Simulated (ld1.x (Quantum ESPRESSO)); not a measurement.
What the settings do to the TM potential of plutonium

Base potential:

| Item | Value |
| --- | --- |
| Element | plutonium (Pu) |
| Generator | ld1.x (Quantum ESPRESSO) 7.5 |
| Type | norm-conserving Troullier–Martins (Kleinman–Bylander form) |
| Functional | BLYP |
| Relativity | scalar-relativistic |
| Frozen core | [Rn] |
| Valence charge | 8 |
| Reference configuration | 5f6 6d0 7s1 7p1 |
| Partial waves | 7p (bound): rc 4.20 bohr; 6d (bound, empty): rc 2.75 bohr; 5f (bound): rc 1.85 bohr; 7s (bound): rc 2.85 bohr |
| Local potential | the s channel |
| Core correction | Bessel-smoothed model core inside 1.70 bohr |

Cutoffs, loose and tight: the cutoffs (Ry, on a coarse ladder) from which the occupation-weighted sum of valence levels, in a spherical-Bessel basis at the reference potential, stays within 10 and 1 mRy of its value at 400 Ry. They do not see the model core or the augmentation charge, which bear on the density cutoff. Test errors are all-electron minus pseudo excitation energies from the reference, over the configurations 5f6 6d0 7s2 7p0; 5f6 6d0 7s1 7p0; 5f6 6d0 7s0 7p0; 5f6 6d0 7s0 7p2; 5f6 6d0 7s1.5 7p0; 5f7 6d0 7s0 7p0; 5f5 6d1 7s1 7p0. A dash means not determined; rows that change the core or the reference have their own tests.

| change | outcome | cutoff, loose | cutoff, tight | bound ghosts | largest test error (meV) |
| --- | --- | --- | --- | --- | --- |
| base | generated | 90 Ry | 110 Ry | none | -553 |
| all radii but the core radius scaled by about 0.92 (s 2.62, p 3.84, d 2.52, f 1.70 bohr) | generated | 100 Ry | 110 Ry | none | -512 |
| reference 5f6 6d0 7s2 7p0 | generated | 90 Ry | 110 Ry | none | -1131 |
| wave 7s (bound): rc 2.85 bohr becomes 7s (bound): rc 2.88 bohr | generated | 90 Ry | 110 Ry | none | -553 |
| functional PBEsol | generated | 90 Ry | 110 Ry | none | -604 |
| wave 6d (bound): rc 2.75 bohr becomes 6d (bound): rc 2.78 bohr | generated | 90 Ry | 110 Ry | none | -553 |
| wave 7p (bound): rc 4.20 bohr becomes 7p (bound): rc 4.12 bohr | generated | 90 Ry | 110 Ry | none | -551 |
| core correction Bessel-smoothed model core inside 1.10 bohr | generated | 90 Ry | 110 Ry | none | -557 |
| wave 5f (bound): rc 1.85 bohr becomes 5f (bound): rc 2.02 bohr | generated | 80 Ry | 100 Ry | none | -538 |

(1) What comes out with this change to the base: reference 5f6 6d1 7s1 7p0?

Results:

(1) outcome: generated; cutoff, loose: 90 Ry; cutoff, tight: 110 Ry; bound ghosts: none; largest test error (meV): -4882.

Run times: 10 timed runs behind this took 2.7 to 4.1 s of wall time each (median 2.7 s), on one thread (processor not recorded).
